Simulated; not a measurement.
Np10+, 83 electrons, occupied as [Hg] 5f1 6p2.

Calculated with a radial shooting solver on a logarithmic mesh with Libxc functionals: scalar-relativistic Kohn-Sham, exchange-only LDA, spin-polarised, spherical densities, point nucleus; open shells are filled with parallel spins first (spin-orbit coupling, left out, can overturn this in heavy ions).

Energy parts (Ry):
part                    energy
total              -57439.6264
kinetic             67974.4196
electron-nucleus  -144938.7629
Hartree             20429.2137
exchange             -904.4969

Orbitals (lengths in bohr, moments of r in powers of bohr; r(90%) holds 90 % of the orbital's charge):
orbital  occ.  eigenvalue (Ry)  r(90%)   <1/r>
1s up       1        -8767.418  0.0249   125.4
1s down     1        -8767.408  0.0249   125.4
2s up       1        -1654.911  0.0881   29.55
2s down     1        -1654.905  0.0881   29.55
2p up       3        -1370.969  0.0863   24.48
2p down     3        -1370.961  0.0863   24.48
3s up       1        -427.3970   0.214   10.87
3s down     1        -427.3799   0.214   10.87
3p up       3        -348.8482   0.224   9.454
3p down     3        -348.8303   0.224   9.454
3d up       5        -282.0128   0.211   8.763
3d down     5        -281.9975   0.211   8.763
4s up       1        -117.5439   0.450   4.751
4s down     1        -117.5261   0.450   4.751
4p up       3        -91.89792   0.490   4.163
4p down     3        -91.87975   0.490   4.163
4d up       5        -66.56387   0.520   3.762
4d down     5        -66.54412   0.520   3.762
4f up       7        -39.84957   0.537   3.422
4f down     7        -39.82633   0.536   3.422
5s up       1        -34.47646   0.916   2.163
5s down     1        -34.41192   0.915   2.165
5p up       3        -26.40985    1.04   1.868
5p down     3        -26.33014    1.03   1.871
5d up       5        -17.99573    1.22   1.573
5d down     5        -17.88741    1.21   1.580
5f up       1        -10.06351    1.64   1.169
5f down     0         -9.88552    1.62   1.183
6s up       1        -13.12721    1.82   1.020
6s down     1        -12.87828    1.82   1.027
6p up       2        -10.67481    2.08  0.8812
6p down     0        -10.40145    2.08  0.8836
6d up       0         -7.98104    2.49  0.7367
6d down     0         -7.71878    2.52  0.7297
7s up       0         -6.85936    3.15  0.5827
7s down     0         -6.68276    3.20  0.5717

The highest occupied level is 5f up at -136.92 eV. The configuration is held as typed, so some empty levels lie below it. Summed over all electrons, <r^2> = 27.44 bohr^2, which gives a Langevin (diamagnetic) susceptibility term of -21.7 x 10^-6 cm^3/mol.

Timing: the run behind this took 0.36 s on one thread (processor not recorded).
